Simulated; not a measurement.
Coulomb parameter of the 4f shell of neutral neodymium in the model configuration [Xe] 4f3 6s2 6p1, as a second difference U = [E(n + 0.5) + E(n - 0.5) - 2 E(n)] / (0.5)^2 with all orbitals relaxed. "Bare": the charge of the atom changes with n. "Screened": the 6p shell takes up the change at fixed total charge, which measures U(4f,4f) + U(6p,6p) - 2 U(4f,6p). All-electron calculation, Dirac Kohn-Sham, PBEsol, spin-unpolarised, spherical densities, finite nucleus; open shells are shared between the two j in proportion to 2j + 1; Fermi nuclear charge, rms radius 4.9123 fm. Program: a radial shooting solver on a logarithmic mesh with Libxc functionals. Estimate both.

Answer. U(bare) = 13.820 eV, U(screened by 6p) = 8.328 eV, against the Slater integral F0(4f,4f) = 25.587 eV with frozen orbitals. The step up makes a negative ion, whose loosely bound charge lowers the bare value.

Cost: 5 timed runs behind this needed 0.19 to 0.28 s of wall time each (median 0.21 s), on one thread (processor not recorded).
